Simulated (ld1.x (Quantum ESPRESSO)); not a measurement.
Pseudopotential generation for La (Z = 57): PAW, PBE, scalar-relativistic.

- Element: La (Z = 57)
- Generator: ld1.x (Quantum ESPRESSO) 7.5
- Type: PAW
- Functional: PBE
- Relativity: scalar-relativistic
- Frozen core: [Xe]
- Valence charge: 3
- Reference configuration: 4f0 5d1 6s2 6p0
- Partial waves: 6s (bound): rcut 3.40, rcutus 4.45 bohr; 6s channel at 2.4 Ry: rcut 3.40, rcutus 4.45 bohr; 6p (bound, empty): rcut 2.60, rcutus 3.40 bohr; 6p channel at 0.25 Ry: rcut 2.60, rcutus 3.40 bohr; 5d (bound): rcut 2.10, rcutus 2.70 bohr; 5d channel at 4.95 Ry: rcut 2.10, rcutus 2.70 bohr; 4f (bound, empty): rcut 0.95, rcutus 1.20 bohr; 4f channel at 4.85 Ry: rcut 0.95, rcutus 1.20 bohr
- Local potential: all-electron potential smoothed inside 4.40 bohr (lloc = -1)
- Core correction: Bessel-smoothed model core inside 1.20 bohr
- Augmentation charge: PSQ, inside the norm-conserving radii

All-electron outer shells of the reference configuration (PBE, scalar-relativistic, ld1.x):

```tsv
shell	level (eV)	outermost node (bohr)	outermost maximum (bohr)
5s	-38.92	0.77	1.41
5p	-22.40	0.83	1.58
4f	-4.35	–	0.75
6s	-3.68	1.86	3.84
5d	-3.09	0.95	2.21
6p	-1.35	2.21	4.93
```

Q: Does the generator finish with these settings?

A: No. ld1.x (Quantum ESPRESSO) 7.5 stopped with "run_pseudo: Errors in PS-KS equation": the pseudo-atom solver did not find the valence states with the expected number of nodes, which is the usual sign of a ghost state. Before that it printed "Warning: n=1, l=0 expected 0 nodes, found 1".

The calculation behind this lasted 1.8 s of wall time on one thread (processor not recorded).
